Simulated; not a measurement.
Pm4+, 57 electrons, occupied as [Xe] 4f3. All-electron calculation, scalar-relativistic Kohn-Sham, r2SCAN, spin-unpolarised, spherical densities, finite nucleus; meta-GGA in the generalised Kohn-Sham scheme; Fermi nuclear charge, rms radius 4.962 fm. Program: a radial shooting solver on a logarithmic mesh with Libxc functionals.

Normalised radial functions P(r) = r R(r), r in bohr:

| r | 5s | 5p | 6s |
|---|---|---|---|
| 0.0008246 | 0.0342 | 0.0006 | 0.0166 |
| 0.00096 | 0.0388 | 0.0008 | 0.0189 |
| 0.001109 | 0.0438 | 0.0011 | 0.0213 |
| 0.001291 | 0.0495 | 0.0014 | 0.0241 |
| 0.001491 | 0.0556 | 0.0017 | 0.0271 |
| 0.001735 | 0.0627 | 0.0023 | 0.0305 |
| 0.002004 | 0.0700 | 0.0029 | 0.0341 |
| 0.002333 | 0.0784 | 0.0038 | 0.0381 |
| 0.002694 | 0.0870 | 0.0048 | 0.0423 |
| 0.003137 | 0.0966 | 0.0063 | 0.0470 |
| 0.003622 | 0.1062 | 0.0080 | 0.0517 |
| 0.004217 | 0.1166 | 0.0104 | 0.0568 |
| 0.00487 | 0.1265 | 0.0133 | 0.0616 |
| 0.00567 | 0.1367 | 0.0171 | 0.0665 |
| 0.0066 | 0.1459 | 0.0221 | 0.0710 |
| 0.007623 | 0.1533 | 0.0279 | 0.0746 |
| 0.008874 | 0.1588 | 0.0356 | 0.0773 |
| 0.01025 | 0.1609 | 0.0447 | 0.0783 |
| 0.01193 | 0.1587 | 0.0564 | 0.0772 |
| 0.01378 | 0.1513 | 0.0697 | 0.0736 |
| 0.01604 | 0.1364 | 0.0864 | 0.0663 |
| 0.01853 | 0.1145 | 0.1048 | 0.0557 |
| 0.02157 | 0.0823 | 0.1266 | 0.0400 |
| 0.02491 | 0.0428 | 0.1491 | 0.0207 |
| 0.029 | -0.0080 | 0.1736 | -0.0039 |
| 0.03349 | -0.0627 | 0.1959 | -0.0306 |
| 0.03898 | -0.1237 | 0.2157 | -0.0603 |
| 0.04538 | -0.1820 | 0.2279 | -0.0886 |
| 0.05241 | -0.2271 | 0.2284 | -0.1105 |
| 0.06102 | -0.2545 | 0.2122 | -0.1237 |
| 0.07047 | -0.2520 | 0.1771 | -0.1224 |
| 0.08203 | -0.2114 | 0.1163 | -0.1025 |
| 0.09474 | -0.1338 | 0.0368 | -0.0645 |
| 0.1103 | -0.0152 | -0.0649 | -0.0066 |
| 0.1274 | 0.1178 | -0.1671 | 0.0582 |
| 0.1483 | 0.2539 | -0.2629 | 0.1242 |
| 0.1713 | 0.3470 | -0.3212 | 0.1689 |
| 0.1994 | 0.3729 | -0.3261 | 0.1802 |
| 0.2321 | 0.3001 | -0.2570 | 0.1429 |
| 0.268 | 0.1394 | -0.1228 | 0.0628 |
| 0.312 | -0.0972 | 0.0714 | -0.0536 |
| 0.3604 | -0.3303 | 0.2679 | -0.1660 |
| 0.4195 | -0.5097 | 0.4336 | -0.2482 |
| 0.4845 | -0.5525 | 0.5006 | -0.2594 |
| 0.564 | -0.4271 | 0.4399 | -0.1839 |
| 0.6514 | -0.1600 | 0.2550 | -0.0399 |
| 0.7583 | 0.2139 | -0.0396 | 0.1487 |
| 0.8758 | 0.5706 | -0.3558 | 0.3097 |
| 1.02 | 0.8635 | -0.6599 | 0.4046 |
| 1.177 | 1.0056 | -0.8620 | 0.3860 |
| 1.371 | 0.9971 | -0.9480 | 0.2431 |
| 1.596 | 0.8557 | -0.9021 | 0.0013 |
| 1.843 | 0.6528 | -0.7639 | -0.2644 |
| 2.146 | 0.4289 | -0.5661 | -0.5094 |
| 2.478 | 0.2515 | -0.3767 | -0.6504 |
| 2.885 | 0.1217 | -0.2126 | -0.6870 |
| 3.331 | 0.0514 | -0.1067 | -0.6293 |
| 3.878 | 0.0169 | -0.0433 | -0.4934 |
| 4.479 | 0.0047 | -0.0153 | -0.3367 |
| 5.214 | 0.0010 | -0.0041 | -0.1898 |
| 6.022 | 0.0002 | -0.0009 | -0.0925 |
| 7.01 | 0.0000 | -0.0001 | -0.0352 |
| 8.096 | 0.0000 | 0.0000 | -0.0112 |
| 9.425 | 0.0000 | 0.0000 | -0.0026 |

5s: eigenvalue -86.274 eV, 4 radial nodes at r = 0.0284, 0.112, 0.294, 0.697 bohr, <r> = 1.38 bohr, 90 % of the charge inside 1.96 bohr. 5p: eigenvalue -64.457 eV, 3 radial nodes at r = 0.100, 0.296, 0.744 bohr, <r> = 1.55 bohr, 90 % of the charge inside 2.22 bohr. 6s (empty): eigenvalue -28.655 eV, 5 radial nodes at r = 0.0283, 0.112, 0.292, 0.673, 1.60 bohr, <r> = 3.00 bohr, 90 % of the charge inside 4.26 bohr.

Time and hardware: the calculation behind this took 0.17 s on one thread (processor not recorded).
